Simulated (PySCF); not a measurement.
Compound: cyclo-(H2SiCH2)2, C₂H₈Si₂.
Cartesian coordinates in Å at the PBE0-D3(BJ)/def2-SVP level; atoms count from 1:
```
atom  x, y, z in Å
Si1    0.718   -0.529    0.993
H2     1.943    0.087    1.591
H3     0.437   -1.818    1.698
C4     0.779   -0.687   -0.906
Si5   -0.681    0.537   -0.985
H6    -1.912   -0.018   -1.631
H7    -0.337    1.836   -1.644
C8    -0.778    0.652    0.915
H9     0.549   -1.696   -1.282
H10    1.709   -0.348   -1.386
H11   -0.609    1.656    1.333
H12   -1.702    0.247    1.355
```

The calculation used TDDFT CAM-B3LYP/def2-SVPD, vertical, gas phase, core orbitals frozen in the response (PySCF 2.14.0, density-fitted response routines).

Ground-to-excited transition dipoles (e·a0, same axes as the geometry; the sign carries no meaning), for the states with f of 0.002 or more among the lowest 10:

```tsv
state	E (hartree)	μx	μy	μz
S6	0.2872	0.532	-0.404	0.751
S10	0.2943	-0.190	0.158	0.220
```

Question: What oscillator strength does each state have?

Answer: f = (2/3) ΔE |μ|² with ΔE in hartree (27.2114 eV).

```
state  |μ|² (au)  |μ| (D)      f
   S6      1.010     2.55  0.193
  S10      0.109     0.84  0.021
```

Question: What angle do the transition dipoles of S6 and S10 make?

Answer: |cos θ| = |μa·μb| / (|μa| |μb|) = 0.00, so θ ≈ 90° (taken between 0 and 90°, since the signs are arbitrary).

Question: How is the summed strength of these states shared among x, y and z?

Answer: (2/3) Σ ΔE μα² gives 0.061 for x, 0.036 for y and 0.118 for z, 0.215 in all.

Question: What peak molar absorption coefficient would the strongest computed level give as a lone Gaussian band 0.5 eV wide at half height?

Answer: ε(max) = 2.175×10⁸ f / FWHM, with the width in cm⁻¹. S6: 2.175×10⁸ × 0.1934 / 4033 ≈ 10000 L mol⁻¹ cm⁻¹.

One conformer stands for the species.

The TDDFT CAM-B3LYP/def2-SVPD run behind this (12 atoms in its input) took 8.3 s of wall time on one thread of AMD EPYC 9R45, with a peak memory of 0.73 GiB. The host was shared, so the time is rough.
